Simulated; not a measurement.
Species: the astatine ion At2+. Configuration: [Hg] 6p3.

All-electron calculation, scalar-relativistic Kohn-Sham, SCAN, spin-unpolarised, spherical densities, finite nucleus; meta-GGA in the generalised Kohn-Sham scheme; Fermi nuclear charge, rms radius 5.5391 fm. Program: a radial shooting solver on a logarithmic mesh with Libxc functionals.

Energy parts (eV):
total: -622116.63
kinetic: 710286.33
electron-nucleus: -1556839.21
Hartree: 235648.83
exchange-correlation: -11212.58

Orbitals (lengths in bohr, moments of r in powers of bohr):
orbital  occ.  eigenvalue (eV)      <r>
1s          2        -95987.39  0.01529
2s          2        -17449.99  0.06428
2p          6        -14844.51  0.05882
3s          2        -4286.563   0.1658
3p          6        -3543.612   0.1684
3d         10        -2817.660   0.1529
4s          2        -1031.674   0.3631
4p          6        -787.3136   0.3880
4d         10        -513.8023   0.4062
4f         14        -215.7715   0.4178
5s          2        -208.8686   0.7903
5p          6        -138.5642   0.8946
5d         10         -59.5242    1.117
6s          2         -37.5784    1.891
6p          3         -23.2443    2.350

The highest occupied level is 6p at -23.244 eV. The electron density at the nucleus is 3.805e+06 e/bohr^3 (large components only).

Run time: the run behind this took 0.17 s (wall time) on one thread (processor not recorded).
